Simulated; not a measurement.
Basis sets compared for (Me2Al-mu-SH)3 (C₆H₂₁Al₃S₃). Total charge 0; singlet. Geometry PBE-D4/def2-SVP. The program on 4 threads of Arm Neoverse V1 on a shared host; times are rough, and most runs start from earlier orbitals.

```xyz
33

Al    0.4409    2.2203    0.0146
C    -0.2849    2.0751    1.8419
C     0.9408    3.9625   -0.7510
S     2.3081    0.7488   -0.2063
Al    1.8113   -1.4535    0.6025
C     2.3186   -2.6859   -0.8458
C     2.4751   -1.4122    2.4546
S    -0.5518   -1.7487    0.8225
Al   -1.9847   -0.8310   -0.8409
C    -1.9096   -2.1384   -2.3079
C    -3.5968   -0.1957    0.0981
S    -0.8706    1.1385   -1.6718
H    -1.2433    2.6318    1.9257
H    -0.4802    1.0396    2.1862
H     0.4154    2.5342    2.5726
H     1.3677    3.8792   -1.7716
H     1.6975    4.4666   -0.1126
H     0.0653    4.6445   -0.8137
H     2.2030    0.5373   -1.5491
H     1.7406   -2.5061   -1.7774
H     2.1397   -3.7417   -0.5506
H     3.3957   -2.5947   -1.1011
H     3.5784   -1.2858    2.4788
H     2.0379   -0.5764    3.0411
H     2.2371   -2.3541    2.9927
H    -0.7933   -0.8815    1.8450
H    -2.3475   -3.1128   -2.0039
H    -2.4758   -1.7840   -3.1955
H    -0.8685   -2.3341   -2.6418
H    -4.3070    0.2971   -0.6006
H    -4.1449   -1.0362    0.5749
H    -3.3554    0.5384    0.8957
H    -1.9586    1.9589   -1.6054
```

Binding counts from free atoms (Al doublet, C triplet, S triplet, H doublet) in the same basis, without a counterpoise term.

| level | functions | energy (Eh) | HOMO (eV) | LUMO (eV) | binding per atom (eV) | wall time |
| --- | --- | --- | --- | --- | --- | --- |
| PBE-D4/def2-SVP | 297 | -2161.3725 | -6.24 | -1.02 | 3.77 | 8.5 s |
| PBE0-D4/def2-SVP | 297 | -2161.6121 | -7.54 | -0.18 | 3.74 | 13 s |

Q: Estimate the rows for PBE-D4/def2-TZVP, PBE0-D4/def2-TZVP.

A: 
```tsv
level	functions	energy (Eh)	HOMO (eV)	LUMO (eV)	binding per atom (eV)	wall time
PBE-D4/def2-TZVP	534	-2162.3080	-6.32	-1.30	3.75	17 s
PBE0-D4/def2-TZVP	534	-2162.5284	-7.56	-0.46	3.72	40 s
```
